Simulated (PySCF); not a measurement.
Several orderings of computed values.

Species are written as SMILES; each is one conformer at its optimised geometry, gas phase, non-relativistic unless stated. Electronic properties by PySCF.

The conformers computed, where there is a choice (atom-mapped SMILES and torsion angles):
- `[CH3:1][N:2]([CH3:3])[c:4]1[p:5][cH:6][cH:7][cH:8][p:9]1`: C1–N2–C4–P5 -1°
- `[CH3:1]/[N:2]=[CH:3]\[CH2:4][Si@H:5]([Cl:6])[CH2:7][C:8]#[N:9]`: N2–C3–C4–Si5 107°, C3–C4–Si5–Cl6 62°, C4–Si5–C7–C8 -64°
- `[H]/[N:9]=[CH:8]/[CH:7]=[N:6]\[Si@H:4]([CH2:3][CH:2]=[CH2:1])[Cl:5]`: C1–C2–C3–Si4 102°, C2–C3–Si4–Cl5 -57°, C3–Si4–N6–C7 -118°, N6–C7–C8–N9 179°
- `[CH:1]#[C:2][c:3]1[cH:4][c:5]([CH3:6])[cH:7][cH:8][c:9]1[CH2:10][CH3:11]`: C8–C9–C10–C11 98°
- `[CH:1]#[C:2][c:3]1[c:4]([CH3:5])[cH:6][cH:7][cH:8][c:9]1[CH2:10][CH3:11]`: C8–C9–C10–C11 92°
- `[Cl:1][CH:2]([Cl:3])[C@@H:4]1[CH:5]=[CH:6][CH:7]=[CH:8][CH+:9]1`: Cl1–C2–C4–C5 68°
- `[CH2:1]=[CH:2][c:3]1[p:4][cH:5][cH:6][p-:7]1`: C1–C2–C3–P4 180°
- `[CH2:1]=[C:2]([CH3:3])[C:4](=[CH2:5])[c:6]1[cH:7][cH:8][cH:9][cH:10][cH:11]1`: C1–C2–C4–C5 162°, C2–C4–C6–C7 127°
- `[CH3:1][O:2][C:3](=[O:4])[C:5](=[O:6])[O:7][CH:8]1[CH2:9][CH2:10]1`: C1–O2–C3–O4 -1°, O2–C3–C5–O6 -26°, C3–C5–O7–C8 179°, C5–O7–C8–C9 -144°

The conformers of `CC(C)C1=C(F)N(C)CC1` aren't listed.

**Question.** Rank by dipole moment, lowest first (PBE0/pcSseg-1 at GFN2-xTB geometries).
A. `C#Cc1cc(C)ccc1CC`
B. `C/N=C\C[Si@H](Cl)CC#N`
C. `CN(C)c1pcccp1`
D. `C[C@@H]1OC(=O)C(=O)O[C@@H]1C`
E. `[H]/N=C/C=N\[Si@@H](Cl)CC=C`

**Answer.** A (0.70 D), C (1.82 D), B (2.47 D), E (3.16 D), D (6.70 D).

**Question.** Rank by smallest rotational constant, lowest first (GFN2-xTB).
A. `[H]/N=C/C=N\[Si@@H](Cl)CC=C`
B. `C#Cc1c(C)cccc1CC`
C. `ClC(Cl)[C@@H]1C=CC=C[CH+]1`
D. `C=CC#C/C=C/C#CC(C)C`
E. `C/N=C\C[Si@H](Cl)CC#N`
F. `C[C@@H]1OC(=O)C(=O)O[C@@H]1C`
G. `C=Cc1pcc[p-]1`

**Answer.** D (0.256 GHz), A (0.475 GHz), E (0.601 GHz), B (0.675 GHz), C (0.726 GHz), F (0.978 GHz), G (1.112 GHz).

**Question.** By how much do the two ends of that ranking differ?

**Answer.** By 0.856 GHz, between `C=Cc1pcc[p-]1` and `C=CC#C/C=C/C#CC(C)C`.

**Question.** Rank by HOMO–LUMO gap, highest first (PBE0/pcSseg-1 at GFN2-xTB geometries).
A. `c1(c(cccc1CC)C)C#C`
B. `c1cc(C(=C)C(C)=C)ccc1`
C. `C[C@H]1[C@@H](C)OC(C(=O)O1)=O`
D. `C/N=C\C[Si@H](Cl)CC#N`
E. `[H]/N=C/C=N\[Si@@H](Cl)CC=C`
F. `CN(C)c1pcccp1`
G. `C(C=C)#C/C=C/C#CC(C)C`
H. `ClC(Cl)[C@@H]1C=CC=C[CH+]1`

**Answer.** D (6.53 eV), C (6.29 eV), A (5.82 eV), B (5.66 eV), E (4.89 eV), G (4.30 eV), F (4.14 eV), H (3.90 eV).

**Question.** Give the two extremes of that set in kcal/mol.

**Answer.** `ClC(Cl)[C@@H]1C=CC=C[CH+]1`: 90 kcal/mol; `C/N=C\C[Si@H](Cl)CC#N`: 151 kcal/mol.

**Question.** Rank by HOMO energy, lowest first (PBE0/pcSseg-1 at GFN2-xTB geometries).
A. `C=C(C)C(=C)c1ccccc1`
B. `COC(=O)C(=O)OC1CC1`
C. `CC(C)C1=C(F)N(C)CC1`
D. `C=CC#C/C=C/C#CC(C)C`

**Answer.** B (-7.88 eV), A (-6.53 eV), D (-6.12 eV), C (-5.30 eV).

Time and hardware: 12 timed runs behind this (PBE0/pcSseg-1 NMR shielding; inputs of 12 to 24 atoms) took 16 s to 2.1 min of wall time each (median 60 s), on one thread of various Arm Neoverse and Intel Xeon processors (where recorded). Some hosts were shared with other jobs.
